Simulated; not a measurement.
## Molecular dynamics of F₃GeH₃O

Input file:

```yaml
crystal:
  periodic: [false, false, false]
  atoms:
    - { symbol: Ge, position_ang: [-0.313678, 0.029379, -0.154487] }
    - { symbol: H, position_ang: [-0.133658, 0.843134, 1.454806] }
    - { symbol: F, position_ang: [1.188706, -0.802594, 0.133868] }
    - { symbol: F, position_ang: [-0.220222, 1.565985, -0.962992] }
    - { symbol: F, position_ang: [-0.936395, -0.966779, -1.447257] }
    - { symbol: O, position_ang: [-1.822538, -0.34023, 0.990981] }
    - { symbol: H, position_ang: [-2.230239, -1.230398, 1.079165] }
    - { symbol: H, position_ang: [-0.997977, 0.271802, 1.662818] }
basis:
  gaussian: { orbitals: def2-SVP }
hamiltonian:
  xc: pbe
  dispersion: d4
md:
  timestep: 0.5
  n_steps: 200
  ensemble: nve
  temperature: 100.0
  initial_velocities: maxwell_boltzmann
  seed: 3223
```

Run as:

```bash
$ dft run input.yaml --threads 2 --pin off --max-ram 3072MiB --backend cpu --events-out ev --progress --plain --runs-dir out
```

It starts at the highest image of a converged band. Of that band: Neighbouring images differ by up to 1.2 eV, so the band resolves the path poorly. A vibrational analysis at the climbing image gives one clearly imaginary mode, 1258i cm⁻¹: a first-order saddle point.

Output, in part (step lines, the closing report, with atoms numbered from 0):

```
md step     0: t =     0.00 fs  T =   100.0 K  F+E_penalty+E_count = -66732.53822084 eV  E_kin = 0.077556 eV  conserved = -66732.46066485 eV  (27 SCF iters)
md step     1: t =     0.50 fs  T =    96.9 K  F+E_penalty+E_count = -66732.53569488 eV  E_kin = 0.075119 eV  conserved = -66732.46057583 eV  (32 SCF iters)
md step     2: t =     1.00 fs  T =    88.8 K  F+E_penalty+E_count = -66732.52929538 eV  E_kin = 0.068888 eV  conserved = -66732.46040704 eV  (32 SCF iters)
md step     3: t =     1.50 fs  T =    79.1 K  F+E_penalty+E_count = -66732.52158480 eV  E_kin = 0.061353 eV  conserved = -66732.46023192 eV  (32 SCF iters)
md step     4: t =     2.00 fs  T =    71.1 K  F+E_penalty+E_count = -66732.51528371 eV  E_kin = 0.055175 eV  conserved = -66732.46010896 eV  (32 SCF iters)
md step     5: t =     2.50 fs  T =    67.4 K  F+E_penalty+E_count = -66732.51232587 eV  E_kin = 0.052254 eV  conserved = -66732.46007188 eV  (32 SCF iters)
md step     6: t =     3.00 fs  T =    68.6 K  F+E_penalty+E_count = -66732.51329825 eV  E_kin = 0.053169 eV  conserved = -66732.46012898 eV  (32 SCF iters)
md step     7: t =     3.50 fs  T =    73.5 K  F+E_penalty+E_count = -66732.51730090 eV  E_kin = 0.057037 eV  conserved = -66732.46026377 eV  (32 SCF iters)
[... lines left out ...]
Total energy: -66733.61890630 eV, -2452.4152611352 hartree
Atom 0 at    -0.072194     0.232342    -0.171083 Å, force    -1.311450     0.018157     0.756483 eV/Å
Atom 1 at    -0.279764     0.969412     1.239854 Å, force     0.075240    -0.575984    -0.993352 eV/Å
Atom 2 at     1.226895    -0.901538    -0.063784 Å, force     0.577213     0.163204    -0.050528 eV/Å
Atom 3 at    -0.059587     1.430824    -1.427850 Å, force     0.558234     0.175137     0.022231 eV/Å
Atom 4 at    -1.228703    -0.827838    -0.951560 Å, force    -0.115826     0.076950     0.163324 eV/Å
Atom 5 at    -2.655344    -1.026273     1.295881 Å, force     0.106562     1.405358    -0.765317 eV/Å
Atom 6 at    -2.883411    -1.402218     0.406745 Å, force     0.352804    -0.388583     1.294714 eV/Å
Atom 7 at    -2.618229    -1.624399     2.050648 Å, force    -0.242778    -0.874239    -0.427555 eV/Å
Dipole moment:    -0.136042    -0.110639     0.504229 e Å
```

The steps, from the saved trajectory:

```csv
time (fs),T (K),potential energy less start (eV),conserved less start (meV/atom)
0,100,0.000,0.00
3,69,0.025,0.07
6,66,0.027,0.04
9,73,0.021,0.00
12,41,0.046,0.07
15,52,0.037,0.03
18,60,0.031,0.01
21,34,0.052,0.07
24,50,0.039,0.02
27,54,0.036,0.01
30,39,0.048,0.08
33,89,0.009,0.03
36,206,-0.082,0.04
39,414,-0.243,0.07
42,679,-0.450,-0.14
45,606,-0.392,0.05
48,735,-0.492,0.03
51,994,-0.694,-0.12
54,980,-0.682,0.04
57,971,-0.675,0.07
60,1126,-0.796,-0.09
63,1243,-0.886,-0.03
66,1285,-0.919,-0.02
69,1137,-0.804,0.03
72,1279,-0.915,-0.03
75,1387,-0.998,-0.02
78,1271,-0.908,-0.03
81,1281,-0.916,-0.05
84,1357,-0.974,0.07
87,1423,-1.026,-0.04
90,1366,-0.983,-0.06
93,1323,-0.947,0.13
96,1631,-1.188,-0.12
99,1558,-1.131,-0.04
```

All steps were run. The conserved energy stayed within 0.14 meV per atom of its start (net change 0.014 meV per atom), so the integration is sound. The kinetic energy rose, since the run started high on the potential surface and went downhill. It ends in pieces (F3GeH + H2O), so much of that is their flight and rotation, not heat. A run of 0.1 ps of so small a system gives no equilibrium averages. The orbitals stay closed-shell, which can raise the energy where a bond breaks towards radicals; this wasn't checked here.

Between its relaxed ends the band would form Ge1–O6, H2–H8 and break Ge1–H2, O6–H8. These pairs go: Ge1–O6 1.93 → 3.23 Å, H2–H8 1.06 → 3.59 Å, Ge1–H2 1.81 → 1.61 Å, O6–H8 1.23 → 0.96 Å. In the last frame they stand as before the step (other bonds may differ from the relaxed reactants and products). It ends as F3GeH + H2O. Pairs count as bonded within 1.25 times the sum of covalent radii (0.12 Å more for H–H).

Last frame:

```xyz
8
Properties=species:S:1:pos:R:3
Ge -0.072 0.232 -0.171
H -0.280 0.969 1.240
F 1.227 -0.901 -0.064
F -0.060 1.431 -1.428
F -1.229 -0.828 -0.952
O -2.655 -1.026 1.296
H -2.883 -1.402 0.407
H -2.618 -1.624 2.051
```

The run took 4.9 min on 2 threads of Arm Neoverse V2, on a shared host, peak memory 0.14 GiB.
